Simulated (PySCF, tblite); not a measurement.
Compound: C2H10O2SSi2.
Z-matrix (Å and degrees, GFN2-xTB geometry), rows numbered from 1:
```
Si
O   1  1.6183
Si  2  1.6192  1  158.25
O   3  1.6215  2  111.02  1     9.99
C   4  1.3974  3  129.64  2    34.82
C   5  1.5213  4  109.81  3  -125.53
S   6  1.8240  5  111.17  4   -63.90
H   1  1.4653  2  109.11  3    26.24
H   1  1.4580  2  105.11  3   146.78
H   1  1.4634  2  106.26  3   -92.67
H   3  1.4510  2  109.84  1  -101.64
H   3  1.4575  2  104.08  1   130.90
H   5  1.0971  4  110.68  3    -5.45
H   5  1.0968  4  108.61  3   114.02
H   6  1.0885  5  110.88  4   178.05
H   6  1.0904  5  110.28  4    56.22
H   7  1.3295  6   94.62  5    48.52
```

Computed, not measured: PBE0/def2-SVPD in PySCF (dipole) on a GFN2-xTB geometry, gas phase.

Take the most abundant isotopes and a rigid rotor. The values belong to one conformer with, in the numbering `[SiH3:1][O:2][SiH2:3][O:4][CH2:5][CH2:6][SH:7]`, Si1–O2–Si3–O4 10°, O2–Si3–O4–C5 35°, Si3–O4–C5–C6 -126°, O4–C5–C6–S7 -64°, C5–C6–S7–H 49°.

Question: What are A, B and C (MHz)?

Answer: Ia = 195.31, Ib = 763.85, Ic = 895.12 u·Å²; 505379 MHz·u·Å²/I gives A = 2588, B = 661.6, C = 564.6 MHz.

Question: What kind of rotor is it?

Answer: A near-prolate asymmetric top; Ray's κ = -0.904.

Question: Is it planar, by Δ = Ic − Ia − Ib?

Answer: Not planar: Δ = Ic − Ia − Ib = -64.04 u·Å². For a rigid frame Δ = −2 Σ m c², so Σ m c² = 32.02 u·Å² lies off the ab plane: 13.34 from hydrogen and 18.68 from heavier atoms. The atom farthest from that plane is 1.86 Å away.

Question: Give the other two planar moments, Paa and Pbb, and the rms extents of the mass along the axes.

Answer: Paa = Σ m a² = (Ib + Ic − Ia)/2 = 731.83 and Pbb = Σ m b² = (Ia + Ic − Ib)/2 = 163.29 u·Å². With the mass M = 153.99 u, the rms extents √(P/M) along a, b and c are 2.18, 1.03, 0.46 Å.

Question: Give the coordinates in the principal-axis frame, origin at the centre of mass.

Answer: The sense of each axis is arbitrary; atoms in the order of the calculation.
| atom | mass (u) | a (Å) | b (Å) | c (Å) |
| --- | --- | --- | --- | --- |
| Si1 | 27.977 | 2.665 | -1.253 | -0.135 |
| O2 | 15.995 | 2.126 | 0.273 | -0.127 |
| Si3 | 27.977 | 1.059 | 1.491 | -0.104 |
| O4 | 15.995 | -0.438 | 0.947 | 0.200 |
| C5 | 12.000 | -0.855 | -0.105 | 1.020 |
| C6 | 12.000 | -1.716 | -1.071 | 0.221 |
| S7 | 31.972 | -3.252 | -0.269 | -0.349 |
| H8 | 1.008 | 1.638 | -2.122 | -0.717 |
| H9 | 1.008 | 3.881 | -1.222 | -0.938 |
| H10 | 1.008 | 2.900 | -1.612 | 1.264 |
| H11 | 1.008 | 0.907 | 2.037 | -1.439 |
| H12 | 1.008 | 1.549 | 2.372 | 0.949 |
| H13 | 1.008 | 0.009 | -0.651 | 1.420 |
| H14 | 1.008 | -1.431 | 0.310 | 1.857 |
| H15 | 1.008 | -2.023 | -1.917 | 0.835 |
| H16 | 1.008 | -1.172 | -1.428 | -0.654 |
| H17 | 1.008 | -2.638 | 0.809 | -0.829 |

Question: Predict some low-J microwave lines.

Answer: The dipole components are |μa| = 1.91 D, |μb| = 0.85 D, |μc| = 0.80 D. Intensities carry the squares of the components, which stand as 1.00 : 0.20 : 0.17 (a : b : c). Some lines, for components of 0.1 D or more:

```json
{"type": "b", "branch": "R", "J(Ka,Kc)": "2(0,2) ← 1(1,1)", "MHz": "523", "lower level (cm⁻¹)": "0.105"}
{"type": "a", "branch": "R", "J(Ka,Kc)": "1(0,1) ← 0(0,0)", "MHz": "1226", "lower level (cm⁻¹)": "0.000"}
{"type": "c", "branch": "Q", "J(Ka,Kc)": "2(1,2) ← 2(0,2)", "MHz": "1833", "lower level (cm⁻¹)": "0.123"}
{"type": "b", "branch": "Q", "J(Ka,Kc)": "1(1,0) ← 1(0,1)", "MHz": "2023", "lower level (cm⁻¹)": "0.041"}
{"type": "b", "branch": "Q", "J(Ka,Kc)": "2(1,1) ← 2(0,2)", "MHz": "2124", "lower level (cm⁻¹)": "0.123"}
{"type": "a", "branch": "R", "J(Ka,Kc)": "2(1,2) ← 1(1,1)", "MHz": "2355", "lower level (cm⁻¹)": "0.105"}
{"type": "a", "branch": "R", "J(Ka,Kc)": "2(0,2) ← 1(0,1)", "MHz": "2449", "lower level (cm⁻¹)": "0.041"}
{"type": "a", "branch": "R", "J(Ka,Kc)": "2(1,1) ← 1(1,0)", "MHz": "2549", "lower level (cm⁻¹)": "0.108"}
{"type": "b", "branch": "R", "J(Ka,Kc)": "1(1,1) ← 0(0,0)", "MHz": "3152", "lower level (cm⁻¹)": "0.000"}
{"type": "a", "branch": "R", "J(Ka,Kc)": "3(1,3) ← 2(1,2)", "MHz": "3531", "lower level (cm⁻¹)": "0.184"}
{"type": "a", "branch": "R", "J(Ka,Kc)": "3(0,3) ← 2(0,2)", "MHz": "3664", "lower level (cm⁻¹)": "0.123"}
{"type": "a", "branch": "R", "J(Ka,Kc)": "3(1,2) ← 2(1,1)", "MHz": "3822", "lower level (cm⁻¹)": "0.193"}
{"type": "b", "branch": "R", "J(Ka,Kc)": "3(1,3) ← 2(0,2)", "MHz": "5363", "lower level (cm⁻¹)": "0.123"}
{"type": "b", "branch": "Q", "J(Ka,Kc)": "3(2,1) ← 3(1,2)", "MHz": "5652", "lower level (cm⁻¹)": "0.321"}
{"type": "c", "branch": "Q", "J(Ka,Kc)": "2(2,1) ← 2(1,1)", "MHz": "5778", "lower level (cm⁻¹)": "0.193"}
{"type": "b", "branch": "Q", "J(Ka,Kc)": "2(2,0) ← 2(1,1)", "MHz": "5781", "lower level (cm⁻¹)": "0.193"}
{"type": "c", "branch": "R", "J(Ka,Kc)": "3(1,2) ← 2(0,2)", "MHz": "5946", "lower level (cm⁻¹)": "0.123"}
{"type": "b", "branch": "Q", "J(Ka,Kc)": "2(2,1) ← 2(1,2)", "MHz": "6069", "lower level (cm⁻¹)": "0.184"}
{"type": "b", "branch": "R", "J(Ka,Kc)": "2(2,1) ← 1(1,0)", "MHz": "8327", "lower level (cm⁻¹)": "0.108"}
{"type": "c", "branch": "R", "J(Ka,Kc)": "2(2,1) ← 1(1,1)", "MHz": "8424", "lower level (cm⁻¹)": "0.105"}
{"type": "b", "branch": "R", "J(Ka,Kc)": "3(2,1) ← 2(1,2)", "MHz": "9765", "lower level (cm⁻¹)": "0.184"}
{"type": "b", "branch": "R", "J(Ka,Kc)": "3(3,1) ← 2(2,0)", "MHz": "13550", "lower level (cm⁻¹)": "0.386"}
{"type": "c", "branch": "R", "J(Ka,Kc)": "3(3,0) ← 2(2,0)", "MHz": "13550", "lower level (cm⁻¹)": "0.386"}
{"type": "b", "branch": "R", "J(Ka,Kc)": "3(3,0) ← 2(2,1)", "MHz": "13553", "lower level (cm⁻¹)": "0.386"}
```

Question: Estimate the classical rotational partition function at 25 K, 298.15 K and 500 K.

Answer: Point group C1, symmetry number σ = 1; q = (√π/σ)·√((kT/h)³/(ABC)), k/h = 20836.6 MHz/K: 21400 at 25 K, 883000 at 298.15 K, 1920000 at 500 K.

Its lowest GFN2-xTB frequency is 14 cm⁻¹, too small to tell a flat minimum from a shallow saddle. Constants of a rigid frame at the computed geometry: no zero-point averaging, no centrifugal distortion. A rigid rotor knows nothing of internal rotation, which can split or shift real lines.

Wall times with 17 atoms in the input: TDDFT PBE0/def2-SVPD in PySCF, 1.9 min, on one thread of Arm Neoverse N1. Time covers all that its run computed. The hosts were shared with other jobs, which can slow a run.
